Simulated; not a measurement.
Two isomers of CH7BO2Si: A = `CB(O)[SiH2]O`, B = `C[SiH](O)BO`.

Calculated with an electronic-structure code (gas phase, PBE0-D4/def2-TZVP geometries, no zero-point term in ΔE). CCSD(T)/CBS adds triple-zeta CCSD(T) − MP2 to the extrapolated MP2 energy (def2 sets, frozen cores). Functionals use def2-TZVPP. Each species was taken in one conformer, which may not be the lowest.

**Question.** Which is lower in electronic energy at CCSD(T)/CBS, and by how much? (Best estimate.)

**Answer.** Computed: A, by 4.3 kcal/mol.

**Question.** Give E(B) − E(A) in kcal/mol with MP2/def2-TZVPP, CCSD(T)/def2-SVP, PBE-D4, r2SCAN-D4, CCSD(T)/def2-TZVPP, HF/def2-TZVPP, CCSD/def2-TZVPP. (An estimate is asked.)

**Answer.** The calculation gave: MP2/def2-TZVPP 4.3, CCSD(T)/def2-SVP 6.9, PBE-D4 5.4, r2SCAN-D4 5.1, CCSD(T)/def2-TZVPP 4.3, HF/def2-TZVPP 3.2, CCSD/def2-TZVPP 4.1. None reverses the order clearly.

**Question.** Does the order hold for the free energy at 298.15 K (harmonic terms from PBE0-D4)? (Estimate.)

**Answer.** Computed: Yes: G(B) − G(A) = +4.0 kcal/mol, for one conformer each. Modes under 60 cm⁻¹, often nearly free rotors, make the harmonic entropy too high.

Largest T1 diagnostic: 0.013.

At CCSD(T), def2-SVP lies +2.6 kcal/mol from the extrapolated value and def2-TZVPP −0.0 kcal/mol. Leaving LDA and LC-ωPBE aside and taking each functional with its dispersion term where it has one, the values, not all of them listed here, spread over 1.4 kcal/mol, from BHLYP-D4 to B97M-V. LDA lies +2.2 kcal/mol from PBE without D4.

Wall-clock times of runs on species here (12 atoms): PBE-D4/def2-TZVPP single point (2 runs), 2.5 to 2.7 s each; BHLYP-D4/def2-TZVPP single point (2 runs), 2.9 to 3.2 s each; B97M-V/def2-TZVPP single point (2 runs), 9.5 to 10 s each; CCSD(T)/def2-TZVPP single point (2 runs), 3.1 to 3.4 min each. They ran on 4 threads of Arm Neoverse V1 or Arm Neoverse V2. The hosts were shared, and the program was a development build.
